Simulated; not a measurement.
The numbers below are computed, except where a source is named.
Species: the thorium ion Th77+. Configuration: [Ne] 3s2 3p1. Code: a radial shooting solver on a logarithmic mesh with Libxc functionals. Model: scalar-relativistic Kohn-Sham, LDA (Slater exchange, VWN5 correlation), spin-polarised, spherical densities, finite nucleus; open shells are filled with parallel spins first (spin-orbit coupling, left out, can overturn this in heavy ions); Fermi nuclear charge, rms radius 5.7848 fm.

Unscreened Slater integrals over Kohn-Sham orbitals (eV). They are taken over the spin-up orbitals. Empty in this configuration: 3d.

integral,value
"F0(3p,3p)",171.91
"F2(3p,3p)",85.357
"F0(3p,3s)",171.75
"G1(3p,3s)",111.35
"F0(3p,2p)",227.47
"F2(3p,2p)",59.693
"G0(3p,2p)",24.222
"G2(3p,2p)",26.887
"F0(3p,2s)",222.73
"G1(3p,2s)",19.248
"F0(3p,3d)",179.95
"F2(3p,3d)",85.991
"G1(3p,3d)",89.403
"G3(3p,3d)",60.681
"F0(3s,3s)",172.04
"F0(3s,2p)",224.27
"G1(3s,2p)",24.200
"F0(3s,2s)",221.43
"G0(3s,2s)",19.719
"F0(3s,3d)",180.25
"G2(3s,3d)",72.152
"F0(2p,2p)",458.79
"F2(2p,2p)",215.88
"F0(2p,2s)",434.99
"G1(2p,2s)",252.52
"F0(2p,3d)",244.29
"F2(2p,3d)",76.621
"G1(2p,3d)",73.700
"G3(2p,3d)",42.511
"F0(2s,2s)",420.82
"F0(2s,3d)",242.63
"G2(2s,3d)",62.507
"F0(3d,3d)",194.48
"F2(3d,3d)",101.32
"F4(3d,3d)",65.750

Derived for the open shells (J is the average intra-shell exchange parameter used in DFT+U). 3p: J = F2/5 = 17.07 eV.

The calculation behind this took 0.12 s (wall time) on one thread (processor not recorded).
